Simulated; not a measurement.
A set of 12 reactions (redistribution), with CCSD(T)/CBS values in kJ/mol:

```
                                                                                     reaction      ΔE
      `C[SiH2]N[SiH](O)O` + `[CH3][Ga]([F])[F]` → `O[SiH](O)N[SiH2]F` + `[CH3][Ga]([CH3])[F]`   -59.3
                            `CC(C)[O][MgH]` + `F[SiH](F)Cl` → `[F][MgH]` + `CC(C)O[SiH](F)Cl`   -29.9
             `[CH3][InH][CH2]F` + `N[SiH2]C=[Se]` → `[CH3][In]([NH2])[CH2]F` + `[SiH3]C=[Se]`    27.4
`O[SiH2][SnH2][SiH3]` + `[CH3][Al]([OH])[OH]` → `O[SiH2][Al]([OH])[OH]` + `[CH3][SnH2][SiH3]`    45.9
                                  `NB[SiH2]O` + `F[CH2][GeH3]` → `NBF` + `O[SiH2][CH2][GeH3]`  -284.3
                                `O[SiH2][TeH]` + `C[SiH](F)P` → `C[SiH](F)[SiH2]O` + `P[TeH]`    71.5
                `C[SiH](F)C=N` + `N[SiH2][SiH2][SeH]` → `C[SiH](F)[SiH2]N` + `N=C[SiH2][SeH]`    20.3
                                    `BB[SiH2]O` + `CO[SiH](O)F` → `BO[SiH](O)F` + `CB[SiH2]O`  -203.5
                      `CO[SiH](O)C=O` + `FC[SiH2][SnH3]` → `O=C[SiH](O)CF` + `CO[SiH2][SnH3]`    28.3
    `C[CH2][AlH][CH3]` + `O[SiH]([SiH3])[O][AlH2]` → `C[CH2][AlH][AlH2]` + `CO[SiH](O)[SiH3]`   261.1
                    `CB([SiH3])[SiH3]` + `C[O][Zn][O]C` → `C[O][Zn][O][SiH3]` + `CB(C)[SiH3]`  -238.2
                           `C[SiH2]NPS` + `N[SiH2][AlH2]` → `C[SiH2]N[PH][AlH2]` + `N[SiH2]S`   -74.6
```

Program: an electronic-structure code. Geometries: PBE0-D4/def2-TZVP. ΔE: electronic, gas phase. CCSD(T)/CBS adds triple-zeta CCSD(T) − MP2 to the extrapolated MP2 energy (def2 sets, frozen cores). This one scheme is used for every species. Functionals use def2-TZVPP. B3LYP here is the variant with VWN-RPA as its local correlation; programs differ in this. Elements past krypton have def2 core potentials. For Ga, Ge, In, Mg, Se, Sn, Te outer-core shells are correlated without core-valence functions, which leaves a few kJ/mol of doubt a bond. Scalar relativity is left out up to krypton. Each species was taken in one conformer, which may not be the lowest. Close contacts that the SMILES don't draw, and that count in the energies: H···B 1.34 Å in `BB[SiH2]O`.

Problem. Give the mean, mean absolute and largest difference (level minus CCSD(T)/CBS, kJ/mol) for: PBE-D4, r2SCAN-D4, PBE0-D4, B3LYP-D4, ωB97X-V, B2PLYP, PBE, PBE0, MP2/def2-TZVPP, SCS-MP2/def2-TZVPP, CCSD(T)/def2-TZVPP, MP2/def2-QZVPP, MP2/CBS(def2), CCSD/CBS(def2). (Estimate.)

Solution. The calculation gave: 
| level | mean | mean absolute | largest |
| --- | --- | --- | --- |
| PBE-D4 | 5.7 | 13.2 | 31.1 |
| r2SCAN-D4 | 4.0 | 4.8 | 13.8 |
| PBE0-D4 | 3.5 | 8.6 | -20.0 |
| B3LYP-D4 | 0.6 | 6.4 | -12.8 |
| ωB97X-V | 0.9 | 5.6 | 12.3 |
| B2PLYP | -0.2 | 3.2 | -12.9 |
| PBE | 5.6 | 12.7 | 30.2 |
| PBE0 | 3.5 | 7.9 | -21.0 |
| MP2/def2-TZVPP | -0.4 | 5.2 | -15.0 |
| SCS-MP2/def2-TZVPP | -1.8 | 4.1 | -14.6 |
| CCSD(T)/def2-TZVPP | 0.0 | 2.2 | 5.5 |
| MP2/def2-QZVPP | -0.4 | 5.9 | 17.9 |
| MP2/CBS(def2) | -0.4 | 6.4 | 19.2 |
| CCSD/CBS(def2) | -1.3 | 2.1 | -13.0 |

The largest T1 diagnostic in the set is 0.017, for `C[O][Zn][O]C` (customary mark 0.02).

CCSD(T)/CBS is a level of theory with its own doubt, and the functionals carry their triple-zeta basis error, so these figures describe this set and don't rank the functionals.

Wall-clock times of runs on species here (3 to 15 atoms): PBE-D4/def2-TZVPP single point (48 runs), 0.45 to 14 s each on 2 to 4 threads, plus one NVIDIA H100 GPU for 5 of the runs; B3LYP-D4/def2-TZVPP single point (48 runs), 0.55 to 17 s each on 2 to 4 threads, plus one NVIDIA H100 GPU for 5 of the runs; wB97X-V/def2-TZVPP single point (48 runs), 1.1 to 26 s each on 2 to 4 threads, plus one NVIDIA H100 GPU for 5 of the runs; MP2/def2-QZVPP single point (44 runs), 4.9 to 84 s each on 2 to 4 threads, plus one NVIDIA H100 GPU for 3 of the runs; CCSD(T)/def2-QZVPP single point (2 runs), 6.5 s to 2.8 min each on 2 threads; CCSD(T)/def2-TZVPP single point (46 runs), 1 s to 17 min each on 2 to 4 threads, plus one NVIDIA H100 GPU for 4 of the runs. They ran on various AMD EPYC, Arm Neoverse and Intel Xeon processors (where recorded). Some hosts and some GPUs were shared, so the times are rough. The program was a development build.
